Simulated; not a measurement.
All-electron atom: Ac5+ in [Hg] 6p4.

All-electron calculation, scalar-relativistic Kohn-Sham, BLYP, spin-polarised, spherical densities, point nucleus; open shells are filled with parallel spins first (spin-orbit coupling, left out, can overturn this in heavy ions). Program: a radial shooting solver on a logarithmic mesh with Libxc functionals.

Energy parts (hartree):
| part | energy |
|---|---|
| total | -25700.0033 |
| kinetic | 29865.0012 |
| electron-nucleus | -64600.4849 |
| Hartree | 9479.9378 |
| exchange-correlation | -444.4575 |

Orbitals (lengths in bohr, moments of r in powers of bohr):
| orbital | occ. | eigenvalue (hartree) | <r> |
|---|---|---|---|
| 1s up | 1 | -3938.935 | 0.01431 |
| 1s down | 1 | -3938.932 | 0.01431 |
| 2s up | 1 | -728.6425 | 0.06016 |
| 2s down | 1 | -728.6410 | 0.06016 |
| 2p up | 3 | -611.8692 | 0.05562 |
| 2p down | 3 | -611.8669 | 0.05562 |
| 3s up | 1 | -183.0545 | 0.1552 |
| 3s down | 1 | -183.0526 | 0.1552 |
| 3p up | 3 | -150.3708 | 0.1588 |
| 3p down | 3 | -150.3687 | 0.1588 |
| 3d up | 5 | -120.6427 | 0.1442 |
| 3d down | 5 | -120.6407 | 0.1442 |
| 4s up | 1 | -46.83509 | 0.3376 |
| 4s down | 1 | -46.83193 | 0.3376 |
| 4p up | 3 | -36.15040 | 0.3625 |
| 4p down | 3 | -36.14709 | 0.3625 |
| 4d up | 5 | -24.93187 | 0.3773 |
| 4d down | 5 | -24.92824 | 0.3773 |
| 4f up | 7 | -12.86157 | 0.3787 |
| 4f down | 7 | -12.85770 | 0.3786 |
| 5s up | 1 | -11.45513 | 0.7132 |
| 5s down | 1 | -11.44687 | 0.7132 |
| 5p up | 3 | -8.22594 | 0.8036 |
| 5p down | 3 | -8.21772 | 0.8031 |
| 5d up | 5 | -4.72485 | 0.9566 |
| 5d down | 5 | -4.71143 | 0.9536 |
| 6s up | 1 | -3.20606 | 1.548 |
| 6s down | 1 | -3.15119 | 1.543 |
| 6p up | 3 | -2.38078 | 1.825 |
| 6p down | 1 | -2.31973 | 1.830 |

The highest occupied level is 6p down at -63.123 eV. The density falls to 0.001 e/bohr^3 at r = 3.39 bohr. Spin moment in Bohr magnetons: 2. Summed over all electrons, <r^2> = 41.65 bohr^2, which gives a Langevin (diamagnetic) susceptibility term of -33 x 10^-6 cm^3/mol. For comparison, the ionisation energy in NIST's Atomic Spectra Database is 67 eV (theoretical). In exact Kohn-Sham theory the highest level is minus the ionisation energy, but local and semilocal functionals leave it too shallow, through self-interaction and a potential that decays too fast; potentials with the right tail come closer.

Run time: the calculation behind this took 0.41 s of wall time on one thread (processor not recorded).
